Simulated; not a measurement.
Input file for C₃H₅FSi (`C#CC(F)[SiH3]`):

```yaml
crystal:
  periodic: [false, false, false]
  atoms:
    - {symbol: C, position_ang: [-1.752955, 1.170577, -1.068256]}
    - {symbol: C, position_ang: [-0.893040, 0.355271, -0.873569]}
    - {symbol: C, position_ang: [0.163210, -0.585022, -0.576858]}
    - {symbol: F, position_ang: [-0.323729, -1.892664, -0.542945]}
    - {symbol: Si, position_ang: [0.968199, -0.186040, 1.113120]}
    - {symbol: H, position_ang: [-2.518694, 1.886545, -1.253318]}
    - {symbol: H, position_ang: [0.925338, -0.543840, -1.364276]}
    - {symbol: H, position_ang: [-0.075859, -0.234078, 2.163068]}
    - {symbol: H, position_ang: [2.026230, -1.192405, 1.379522]}
    - {symbol: H, position_ang: [1.564299, 1.170356, 1.026411]}
basis:
  gaussian: {orbitals: def2-TZVPP}
correlation: {method: ccsd_t}
output: {orbitals: {seedname: orbitals}}
```

```sh
$ dft run in.yaml --threads 4 --pin off --events-out ev --progress --plain --max-ram 10444MiB
```

Output of the program, abridged:

```
Functional definition: HF
1408 factors; integrals over basis functions are off by at most 7.8e-4 eV
mean field evaluation 1: about -13735.6032 eV, gradient 3.2e1 eV
mean field evaluation 2: about -13735.9298 eV, gradient 3.2e1 eV
mean field evaluation 4: about -13738.9080 eV, gradient 4.4e0 eV
mean field evaluation 8: about -13738.9631 eV, gradient 2.6e-1 eV
mean field -13738.96336776 eV, -504.8975911612 hartree, gradient 6.2e-6 eV, S^2 0.000000; 0 other end points of the search recorded, 0 dependent functions left out
9 core orbitals not correlated: weight in the atoms' cores, before any rotation towards them, 1.000 or more for the frozen orbitals, at most 0.000 for the correlated occupied ones
reference -13738.96336776 eV, -504.8975911612 hartree; 14, 14 occupied and 213, 213 virtual orbitals, 1408 factors
second order -22.86203884 eV of doubles, -0.00000000 eV of singles
cycle   1  -23.06570377 eV  change   -2.0e-1 eV  update   1.1e-1
cycle   2  -23.70128126 eV  change   -6.4e-1 eV  update   3.5e-2
cycle   3  -23.84730942 eV  change   -1.5e-1 eV  update   1.7e-2
cycle   4  -23.84092650 eV  change    6.4e-3 eV  update   4.8e-3
cycle   5  -23.84135091 eV  change   -4.2e-4 eV  update   2.1e-3
cycle   6  -23.84286120 eV  change   -1.5e-3 eV  update   5.8e-4
cycle   7  -23.84285038 eV  change    1.1e-5 eV  update   2.2e-4
cycle   8  -23.84278990 eV  change    6.0e-5 eV  update   7.3e-5
cycle   9  -23.84282557 eV  change   -3.6e-5 eV  update   3.2e-5
cycle  10  -23.84282901 eV  change   -3.4e-6 eV  update   1.2e-5
perturbative correction -0.99258115 eV, -0.0364766843 hartree
Total energy: -13763.79877791 eV, -505.8102756503 hartree
```

It took 100 s on 4 threads of an Arm Neoverse V1 on a shared host, with 4.4 GiB of host memory at the peak.

The correlation energy is -24.835 eV, 4.0 % of it from (T); the T1 diagnostic reads 0.0126.
